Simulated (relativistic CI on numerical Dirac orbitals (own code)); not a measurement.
## Sensitivity of the levels of Pu XLVIII to α

Method of calculation: Dirac-Coulomb-Breit CI, separate exchange-only KLI orbitals for each configuration, derivatives by finite differences, unscaled Slater integrals, QED left out (own radial code, finite nucleus).

Configurations in the expansion (outside the closed core [Ar] 3d10): 4s²4p⁶4d¹⁰4f, 4s²4p⁶4d⁹4f², 4s²4p⁵4d¹⁰4f², 4s²4p⁶4d¹⁰5s, 4s²4p⁶4d¹⁰5p, 4s4p⁶4d¹⁰4f², 4s²4p⁶4d¹⁰5d, 4s²4p⁶4d⁹4f5s. Levels of other configurations are missing.

With x = (α/α₀)² − 1 an excitation energy changes as ω = ω₀ + qx; K = 2q/ω₀ is the relative enhancement. Terms are leading LS components, so labels can repeat.

Lowest level 4s²4p⁶4d¹⁰4f ²F°5/2.

```csv
Level,ω₀ (cm⁻¹),q (cm⁻¹)
4s²4p⁶4d¹⁰4f ²F°7/2,139494,131000
4s²4p⁶4d⁹4f² ⁴F3/2,2364762,29140
4s²4p⁶4d⁹4f² ⁴F5/2,2366472,20870
4s²4p⁶4d⁹4f² ⁴G7/2,2394508,22830
4s²4p⁶4d⁹4f² ²K13/2,2413797,12410
4s²4p⁶4d⁹4f² ⁴H9/2,2428672,17710
4s²4p⁶4d⁹4f² ⁴F5/2,2436356,25150
4s²4p⁶4d⁹4f² ⁴I11/2,2444549,15030
4s²4p⁶4d⁹4f² ⁴D3/2,2464672,32710
4s²4p⁶4d⁹4f² ⁴G7/2,2470494,23790
4s²4p⁶4d⁹4f² ⁴P1/2,2485510,33360
4s²4p⁶4d⁹4f² ⁴F7/2,2496554,146400
4s²4p⁶4d⁹4f² ²H9/2,2497987,23090
4s²4p⁶4d⁹4f² ⁴F9/2,2521521,151300
4s²4p⁶4d⁹4f² ⁴K15/2,2526676,141200
4s²4p⁶4d⁹4f² ⁴F5/2,2527825,151300
4s²4p⁶4d⁹4f² ⁴H11/2,2544047,145600
4s²4p⁶4d⁹4f² ²G7/2,2545838,150300
4s²4p⁶4d⁹4f² ⁴H13/2,2555580,143700
4s²4p⁶4d⁹4f² ⁴D5/2,2565633,128100
4s²4p⁶4d⁹4f² ²H9/2,2569907,145900
4s²4p⁶4d⁹4f² ²L17/2,2570832,150300
4s²4p⁶4d⁹4f² ⁴I13/2,2579685,142200
```

At this charge energies of transitions that change n are usually good to better than 1 %, and those within a shell (Δn = 0) to a few per cent.

Question: Which transition from the lowest level has the largest |K|?

Answer: 4s²4p⁶4d¹⁰4f ²F°7/2 at 139494 cm⁻¹, K = 1.88.
